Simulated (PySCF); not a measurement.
Compound: CoCp(CS)2, C₇H₅CoS₂ (singlet state).
Bonds: Co1–C2, Co1–C3, Co1–C4, Co1–C5, Co1–C6, Co1–C12, Co1–C14, C2–C3, C2–C6, C3–C4, C4–C5, C5–C6, C12–S13, C14–S15. Hydrogens: H7 on C2; H8 on C3; H9 on C4; H10 on C5; H11 on C6.

Level of theory: PBE0-D3(BJ)/def2-SVP geometry optimisation, gas phase (PySCF).

Problem. Give the optimised bond lengths and angles.

Solution. 
```json
{"bond": "Co1–C2", "length (Å)": "2.076"}
{"bond": "Co1–C3, Co1–C6", "length (Å)": "2.107"}
{"bond": "Co1–C4, Co1–C5", "length (Å)": "2.091"}
{"bond": "Co1–C12, Co1–C14", "length (Å)": "1.701"}
{"bond": "C2–C3, C2–C6", "length (Å)": "1.428"}
{"bond": "C2–H7 and 4 like bonds", "length (Å)": "1.089"}
{"bond": "C3–C4, C5–C6", "length (Å)": "1.414"}
{"bond": "C4–C5", "length (Å)": "1.436"}
{"bond": "C12–S13, C14–S15", "length (Å)": "1.551"}
```

Bonds in one row agree within 0.01 Å and their mean is given. A selection of angles:
```json
{"angle": "C2–Co1–C3", "degrees": "39.9"}
{"angle": "C2–Co1–C4", "degrees": "66.7"}
{"angle": "C2–Co1–C12", "degrees": "100.0"}
{"angle": "C2–Co1–C14", "degrees": "170.6"}
{"angle": "C3–Co1–C12", "degrees": "116.1"}
{"angle": "C3–Co1–C14", "degrees": "136.1"}
{"angle": "C4–Co1–C12", "degrees": "153.6"}
{"angle": "C4–Co1–C14", "degrees": "105.3"}
{"angle": "C5–Co1–C12", "degrees": "156.7"}
{"angle": "C5–Co1–C14", "degrees": "104.0"}
{"angle": "C6–Co1–C12", "degrees": "118.4"}
{"angle": "C6–Co1–C14", "degrees": "133.4"}
{"angle": "C12–Co1–C14", "degrees": "89.3"}
{"angle": "Co1–C2–C3", "degrees": "71.3"}
{"angle": "Co1–C2–H7", "degrees": "124.0"}
{"angle": "C3–C2–C6", "degrees": "108.7"}
{"angle": "C3–C2–H7", "degrees": "125.6"}
{"angle": "Co1–C3–C2", "degrees": "68.8"}
{"angle": "C2–C3–C4", "degrees": "107.4"}
{"angle": "C4–C3–H8", "degrees": "126.5"}
{"angle": "Co1–C12–S13", "degrees": "179.1"}
```

Dihedral angles: C2–Co1–C4–C3 -38° (synclinal); C2–Co1–C5–C4 -81° (synclinal). The mirror-image conformer, all signs reversed, is as good.

Co1 (cobalt bonded to 7 C) has angles from 39.3° to 170.6°. The 5 C–C bonds span 1.414 Å (C3–C4) to 1.436 Å (C4–C5), a spread of 0.022 Å. The 7 C–Co bonds span 1.701 Å (Co1–C12) to 2.108 Å (Co1–C3), a spread of 0.407 Å.

Point group: near Cs, missed by 0.15 Å at most; the miss may be what the optimiser left on a soft mode. Stationary, but not proved a minimum.

Hardware: Intel Xeon 6975P-C, 2 threads, no GPU, shared host. Cost: 2.4 min wall, 6.0 min CPU, 0.96 GiB resident at most. That covers the optimisation of the geometry.
